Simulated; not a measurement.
```yaml
crystal:
  periodic: [false, false, false]
  atoms:
    - {symbol: Ge, position_ang: [0.302280, 0.768506, -0.851942]}
    - {symbol: Cl, position_ang: [0.621216, 1.649878, -2.075348]}
    - {symbol: Ge, position_ang: [0.277835, 1.043517, 0.729575]}
    - {symbol: Cl, position_ang: [0.571187, 1.912654, 1.766139]}
    - {symbol: Ge, position_ang: [-1.053563, 0.634897, -0.070008]}
    - {symbol: Cl, position_ang: [-2.205476, 1.181271, -0.152651]}
    - {symbol: Ge, position_ang: [-0.861784, -0.927251, 0.062457]}
    - {symbol: Cl, position_ang: [-1.528928, -1.979820, 0.157992]}
    - {symbol: Ge, position_ang: [0.720541, -0.820299, -0.730573]}
    - {symbol: Cl, position_ang: [1.299956, -1.511980, -1.516735]}
    - {symbol: Ge, position_ang: [0.690579, -0.577259, 0.850968]}
    - {symbol: Cl, position_ang: [1.244628, -1.251520, 2.072833]}
basis:
  gaussian: {orbitals: "6-31G*", fitting: {mean_field: def2-universal-jkfit}}
hamiltonian: {xc: {name: HF}, pseudopotentials: {relativity: scalar}}
scf: {lower_state_search: off}
```

```sh
$ dft run in.yaml --threads 6 --pin off --events-out ev --progress --plain --max-ram 7833MiB
```

It prints (some lines left out):

```
Functional definition: HF
2364 factors; integrals over basis functions are off by at most 6.6e-2 eV
mean field evaluation 1: about -416602.5063 eV, gradient 5.6e1 eV
mean field evaluation 2: about -416605.6055 eV, gradient 4.9e1 eV
mean field evaluation 4: about -416609.5472 eV, gradient 2.8e0 eV
mean field evaluation 8: about -416609.5664 eV, gradient 5.2e-4 eV
mean field -416609.56641850 eV, -15310.1191777732 hartree, gradient 1.3e-6 eV, S^2 0.000000; 0 other end points of the search recorded, 0 dependent functions left out
reference -416609.56641850 eV, -15310.1191777732 hartree; 147, 147 occupied and 177, 177 virtual orbitals, 2364 factors
Total energy: -416609.56641850 eV, -15310.1191777732 hartree
Relativity: scalar
Checks for a lower state left out: stability, starts, cluster_reference, orbital_swaps, neighbouring_geometries, increment
```

In this input the geometry is squeezed to about two thirds of its size. Self-consistency was reached. The result belongs to that input, not to the species as meant.

The 6-31G sets use Cartesian d functions.

The run behind this (12 atoms in its input) took 15 s on 6 threads of Intel Xeon Platinum 8488C. The host was shared with other jobs. The program was a development build.
